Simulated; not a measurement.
Values are calculated unless marked as measured or tabulated.
Question: Species: the bohrium ion Bh3+. Configuration: [Rn] 5f12 6d4 7p2 (not the ground configuration). Code: a radial shooting solver on a logarithmic mesh with Libxc functionals. Model: Dirac Kohn-Sham, PBE, spin-unpolarised, spherical densities, finite nucleus; open shells fill j = l - 1/2 first; Fermi nuclear charge, rms radius 5.97 fm (estimated from 0.836 A^(1/3) + 0.57 fm). Some entries of the table are withheld. Estimate them.

orbital  occ.  eigenvalue (eV)  <r> (bohr)  <r^2> (bohr^2)
1s1/2       2        -169296.1         (1)       0.0001653
2s1/2       2        -33683.32     0.04394        0.002367
2p1/2       2        -32742.86     0.03454        0.001554
2p3/2       4        -24352.82     0.04705        0.002705
3s1/2       2        -8938.297      0.1157         0.01551
3p1/2       2        -8486.078         (2)         0.01364
3p3/2       4        -6479.073         (3)         0.01962
3d3/2       4        -5769.986         (4)         0.01443
3d5/2       6        -5407.741         (5)         0.01597
4s1/2       2        -2516.053      0.2487         0.07004
4p1/2       2        -2298.753      0.2446         0.06835
4p3/2       4        -1737.569      0.2859         0.09292
4d3/2       4        -1397.719      0.2780         0.08902
4d5/2       6        -1302.817      0.2893         0.09620
4f5/2       6        -855.7485      0.2695         0.08400
4f7/2       8        -828.3814      0.2748         0.08720
5s1/2       2        -653.9964      0.4968          0.2762
5p1/2       2        -559.6852      0.5072          0.2892
5p3/2       4        -404.7690      0.5901          0.3908
5d3/2       4        -266.7709         (6)          0.4510
5d5/2       6        -244.1205         (7)          0.4886
6s1/2       2        -139.9666       1.034           1.190
6p1/2       2        -107.7197       1.112           1.384
5f5/2       6         -84.6940      0.7940          0.7365
5f7/2       6         -80.3375      0.8125          0.7718
6p3/2       4         -77.0706       1.332           1.982
6d3/2       4         -39.6673       1.697             (8)
6d5/2       0         -36.9214       1.784             (9)
7p1/2       2         -27.4321       2.660           7.872
7p3/2       0         -22.5116       3.122           10.82

Answer: 
(1) 1s1/2 <r> (bohr): 0.01070
(2) 3p1/2 <r> (bohr): 0.1074
(3) 3p3/2 <r> (bohr): 0.1297
(4) 3d3/2 <r> (bohr): 0.1108
(5) 3d5/2 <r> (bohr): 0.1171
(6) 5d3/2 <r> (bohr): 0.6308
(7) 5d5/2 <r> (bohr): 0.6567
(8) 6d3/2 <r^2> (bohr^2): 3.263
(9) 6d5/2 <r^2> (bohr^2): 3.606

Run time: the run behind this took 0.2 s on one thread (processor not recorded).
